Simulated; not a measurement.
Values are calculated unless marked as measured or tabulated.
Ionisation ladder of lawrencium, from Lr I to Lr XIII. Each ion is in the ground configuration listed by NIST, and IE = E(next ion) - E(this ion). Level of theory: scalar-relativistic Kohn-Sham, BLYP, spin-polarised, spherical densities, point nucleus; open shells are filled with parallel spins first (spin-orbit coupling, left out, can overturn this in heavy ions) (a radial shooting solver on a logarithmic mesh with Libxc functionals).

species      configuration  E (hartree)  IE, Delta-SCF (eV)  <r> HOMO (bohr)  IE, NIST (eV)       kind  error (eV)
Lr I     [Rn] 5f14 7s2 7p1  -37550.7043               3.839             5.23           4.96       exp.      -1.121
Lr II        [Rn] 5f14 7s2  -37550.5632              14.719             3.17          14.54     theory      +0.179
Lr III       [Rn] 5f14 7s1  -37550.0222              22.254             2.97          21.80     theory      +0.454
Lr IV            [Rn] 5f14  -37549.2044              45.882            0.983           43.6  semi-emp.      +2.282
Lr V             [Rn] 5f13  -37547.5183              63.728            0.954             56     theory      +7.728
Lr VI            [Rn] 5f12  -37545.1763              82.734            0.928             80     theory      +2.734
Lr VII           [Rn] 5f11  -37542.1359              102.77            0.906             96     theory        +6.8
Lr VIII          [Rn] 5f10  -37538.3593              123.73            0.886            121     theory        +2.7
Lr IX             [Rn] 5f9  -37533.8122              145.55            0.867            143     theory        +2.5
Lr X              [Rn] 5f8  -37528.4634              168.15             1.29            165     theory        +3.2
Lr XI             [Rn] 5f7  -37522.2838              197.48             1.26            197     theory        +0.5
Lr XII            [Rn] 5f6  -37515.0265              222.00             1.24            216     theory        +6.0
Lr XIII           [Rn] 5f5  -37506.8682              247.19             1.21            244     theory        +3.2

Reference values: NIST Atomic Spectra Database (exp. = measured, semi-emp. = semi-empirical, theory = theoretical value adopted there). The ionisation energy per charge of the ion left behind rises most, in proportion, at Lr II ([Rn] 5f14 7s2), from 3.839 to 7.360 eV. Open shells are spherical and high-spin; term and fine-structure splittings are not resolved. Spin-orbit splitting is averaged out at the scalar-relativistic level.

Time and hardware: 14 timed runs behind this took 0.45 to 5.8 s of wall time each (median 0.52 s), on one thread (processor not recorded).
